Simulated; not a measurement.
Reaction (ligand exchange at the In–C bond): `C=C[CH2][In]([F])[Cl]` + silanol → `[F][In]([Cl])[O][SiH3]` + propene

Computed with an electronic-structure code on PBE0-D4/def2-TZVP structures; ΔE is electronic, products minus reactants. CBS: MP2 limit from def2 TZ/QZ plus the TZ coupled-cluster correction, frozen cores. DFT in def2-TZVPP. B3LYP here is the variant with VWN-RPA as its local correlation; programs differ in this. HSE06 is defined as in plane-wave codes. def2 core potentials past Kr. For In outer-core shells are correlated without core-valence functions, which leaves a few kJ/mol of doubt a bond. One conformer a species, not always the lowest.

`C=C[CH2][In]([F])[Cl]`:

Cartesian coordinates in Å:
```
C 1.359 -0.274 -1.045
C 1.249 0.323 0.133
C 0.012 0.496 0.948
In -1.768 -0.313 0.082
F -1.831 -1.231 -1.638
Cl -3.911 -0.269 0.967
H 2.318 -0.340 -1.545
H 0.510 -0.720 -1.559
H 2.147 0.745 0.584
H 0.111 0.029 1.933
H -0.196 1.554 1.141
```

`O[SiH3]`:

```xyz
6

O    -0.991    0.692    0.425
Si    0.365   -0.051   -0.143
H    -1.734    0.140    0.671
H     0.945   -0.982    0.865
H     1.329    1.033   -0.439
H     0.087   -0.832   -1.380
```

`[F][In]([Cl])[O][SiH3]`:

```xyz
8

F     2.239    0.321    1.554
In    0.317    0.349    1.752
Cl   -0.611    0.737    3.797
O    -0.715    0.035    0.131
Si   -0.377   -0.286   -1.442
H     0.445   -1.521   -1.570
H     0.368    0.841   -2.068
H    -1.666   -0.477   -2.154
```

`C=CC`:

Cartesian coordinates in Å:
```
C -1.260 0.445 -0.364
C -0.071 -0.117 -0.526
C 0.959 -0.265 0.539
H -1.569 0.850 0.595
H -1.968 0.522 -1.181
H 0.193 -0.509 -1.507
H 1.211 -1.318 0.698
H 1.889 0.240 0.258
H 0.616 0.152 1.488
```

```tsv
level	ΔE (kJ/mol)	difference from CCSD(T)/CBS
LDA (SPW92)	-12.2	22.2
PBE-D4	-24.6	9.8
revPBE-D4	-26.8	7.6
BLYP-D4	-32.0	2.4
r2SCAN-D4	-33.5	0.9
B97M-V	-42.2	-7.8
PBE0-D4	-27.5	6.9
B3LYP-D4	-33.5	0.9
r2SCAN0-D4	-32.7	1.7
HSE06-D4	-27.4	7.0
BHLYP-D4	-39.6	-5.2
CAM-B3LYP-D4	-37.4	-3.0
ωB97M-V	-32.3	2.1
B2PLYP	-38.2	-3.8
PBE-QIDH	-33.2	1.2
PBE	-27.0	7.4
revPBE	-32.2	2.2
BLYP	-37.1	-2.7
r2SCAN	-34.1	0.3
PBE0	-29.5	4.9
B3LYP	-37.3	-2.9
r2SCAN0	-33.4	1.0
HSE06	-29.3	5.1
BHLYP	-42.6	-8.2
LC-ωPBE	-39.5	-5.1
RPA@PBE/def2-TZVPP	-35.3	-0.9
HF/def2-SVP	-58.4	-24.0
MP2/def2-SVP	-51.8	-17.4
CCSD/def2-SVP	-51.5	-17.1
CCSD(T)/def2-SVP	-50.0	-15.6
HF/def2-TZVPP	-59.7	-25.3
MP2/def2-TZVPP	-30.3	4.1
SCS-MP2/def2-TZVPP	-38.0	-3.6
CCSD/def2-TZVPP	-36.6	-2.2
HF/def2-QZVPP	-62.1	-27.7
MP2/def2-QZVPP	-31.2	3.2
SCS-MP2/def2-QZVPP	-39.1	-4.7
HF/CBS(def2)	-62.5	-28.1
MP2/CBS(def2)	-30.4	4.0
CCSD/CBS(def2)	-36.6	-2.2
CCSD(T)/CBS	-34.4	0
```

Largest T1 diagnostic among the species: 0.015.

In def2-TZVPP, CCSD(T) changes the Hartree–Fock value by +25.3 kJ/mol (the triples alone add +2.2 kJ/mol) and MP2 changes it by +29.4 kJ/mol. Leaving LDA and LC-ωPBE aside and taking each functional with its dispersion term where it has one, the values spread over 17.6 kJ/mol, from B97M-V to PBE-D4. LDA lies +14.8 kJ/mol from PBE without D4.

CCSD(T)/CBS has its own doubt, a few kJ/mol and more with outer-core shells, so smaller differences from it don't rank the levels.

Wall-clock times of runs on species here (6 to 11 atoms): revPBE-D4/def2-TZVPP single point (4 runs), 0.8 to 3.5 s each on 2 to 4 threads, plus one NVIDIA H100 GPU for one of the runs; CCSD(T)/def2-SVP single point (4 runs), 0.4 to 7 s each on 2 to 4 threads, plus one NVIDIA H100 GPU for one of the runs; PBE0-D4/def2-TZVPP single point (4 runs), 1 to 4.2 s each on 2 to 4 threads, plus one NVIDIA H100 GPU for one of the runs; LC-wPBE/def2-TZVPP single point (2 runs), 2.7 to 3.8 s each on 2 to 4 threads, plus one NVIDIA H100 GPU for one of the runs; MP2/def2-QZVPP single point (4 runs), 4.3 to 18 s each on 2 to 4 threads, plus one NVIDIA H100 GPU for one of the runs; PBE0-D4/def2-TZVP vibrational analysis (4 runs), 22 s to 2.3 min each on 2 to 4 threads, plus one NVIDIA H100 GPU for one of the runs. The processor was AMD EPYC 7R13 (where recorded). Some hosts and some GPUs were shared with other jobs. The program was a development build.
